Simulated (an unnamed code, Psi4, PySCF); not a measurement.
C$_{2}$H$_{4}$O$_{2}$, triplet, at a GFN2-xTB geometry (a higher spin typed on purpose: for a closed-shell molecule this is an excited state). Base run: HF/6-31G* run with PySCF.

Here is a job for PySCF.
```python
from pyscf import gto, scf

mol = gto.M(
    atom='''
C    -1.29370611   -0.45495980    0.07134256
C     0.08819231    0.33727888    0.11862454
O     0.99930282   -0.36540853    0.85431055
O     0.29821376    0.79544544   -1.06284776
H    -2.03228451    0.19607021   -0.38031375
H    -1.19809768   -1.37897758   -0.49959502
H    -1.51107589   -0.65825986    1.11601260
H     1.59440817   -0.89304257    0.29239111
''',
    basis='6-31g*',
    spin=2,
    verbose=4,
)

mf = scf.UHF(mol)
mf.kernel()
```

The same geometry, method and basis name were run in the unnamed code and Psi4 and PySCF, at each program's defaults and at the settings that a row names. The base is PySCF at its defaults. Differences at the defaults can come from grids, fitting, cores and function types together.

```json
[
 {"code and settings": "PySCF, defaults (exact integrals, spherical functions)", "ΔE vs base (mEh)": "0.000", "basis functions": "64", "E (Eh)": "-227.67353", "SCF cycles": "21", "dipole (D)": "1.58"},
 {"code and settings": "Psi4, defaults (density fitting with its default set, Cartesian functions)", "ΔE vs base (mEh)": "-1.433", "basis functions": "68", "E (Eh)": "-227.67496", "SCF cycles": "17", "dipole (D)": "1.58"},
 {"code and settings": "unnamed code, defaults (factorised integrals, Cartesian functions)", "ΔE vs base (mEh)": "-1.685", "basis functions": "68", "E (Eh)": "-227.67521", "SCF cycles": "-", "dipole (D)": "-"},
 {"code and settings": "PySCF, density fitting with def2-universal-jkfit", "ΔE vs base (mEh)": "0.141", "basis functions": "64", "E (Eh)": "-227.67339", "SCF cycles": "21", "dipole (D)": "1.58"},
 {"code and settings": "Psi4, exact integrals, spherical functions", "ΔE vs base (mEh)": "0.000", "basis functions": "64", "E (Eh)": "-227.67353", "SCF cycles": "24", "dipole (D)": "1.58"},
 {"code and settings": "unnamed code, high accuracy, Cartesian functions as the basis file defines them", "ΔE vs base (mEh)": "-1.690", "basis functions": "68", "E (Eh)": "-227.67522", "SCF cycles": "-", "dipole (D)": "-"}
]
```

Open shells are given as the SCF converged; they aren't shown to be the lowest states, and a large step between rows can be another state.
